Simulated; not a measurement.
`C[S][Zn][F]` and `C[S][Zn][Cl]` differ in one atom or group.

PBE0-D4/def2-TZVP geometries, multiplicity 1. Each molecule was computed in one conformer, which needn't be the lowest.

Scalar relativity is left out up to krypton.

```json
{"property": "ideal-gas entropy at 298 K and 1 bar (rigid rotor, harmonic PBE0-D4/def2-TZVP) / J/(mol·K)", "`C[S][Zn][F]`": "337"}
{"property": "size of the dipole moment (ωB97M-V/def2-TZVPP) / D", "`C[S][Zn][F]`": "2.44"}
{"property": "HOMO–LUMO gap (ωB97M-V/def2-TZVPP) / eV", "`C[S][Zn][F]`": "9.76"}
{"property": "size of the dipole moment (PBE/def2-TZVPP) / D", "`C[S][Zn][F]`": "2.55"}
{"property": "HOMO–LUMO gap (B3LYP/def2-TZVPP) / eV", "`C[S][Zn][F]`": "5.36"}
{"property": "HOMO energy (B3LYP/def2-TZVPP) / eV", "`C[S][Zn][F]`": "-6.93"}
```

(1) What does the change do to each property? (An estimate is asked.)

Results:

(1) The program gave:
| property | `C[S][Zn][Cl]` | shift |
| --- | --- | --- |
| ideal-gas entropy at 298 K and 1 bar (rigid rotor, harmonic PBE0-D4/def2-TZVP) / J/(mol·K) | 350 | 13 |
| size of the dipole moment (ωB97M-V/def2-TZVPP) / D | 2.04 | -0.40 |
| HOMO–LUMO gap (ωB97M-V/def2-TZVPP) / eV | 9.78 | 0.02 |
| size of the dipole moment (PBE/def2-TZVPP) / D | 2.16 | -0.39 |
| HOMO–LUMO gap (B3LYP/def2-TZVPP) / eV | 5.40 | 0.04 |
| HOMO energy (B3LYP/def2-TZVPP) / eV | -6.86 | 0.07 |

Dipoles are sizes alone; their direction can turn.

B3LYP here is the variant with VWN-RPA as its local correlation; programs differ in this.

Positive LUMOs are unbound, so they and the gaps depend on the basis.

Wall times of runs on species here (7 atoms): PBE0-D4/def2-TZVPP single point (2 runs), 2 to 2.2 s each; B97M-V/def2-TZVPP single point (2 runs), 4.2 to 6.5 s each; wB97M-V/def2-TZVPP single point (2 runs), 6 to 8 s each; PBE0-D4/def2-TZVP relaxation (2 runs), 20 to 31 s each; PBE0-D4/def2-TZVP vibrational analysis (2 runs), 54 to 71 s each. They ran on 4 threads of Arm Neoverse V2 or Intel Xeon 6975P-C. The hosts were shared, so the times are rough. The program was a development build.
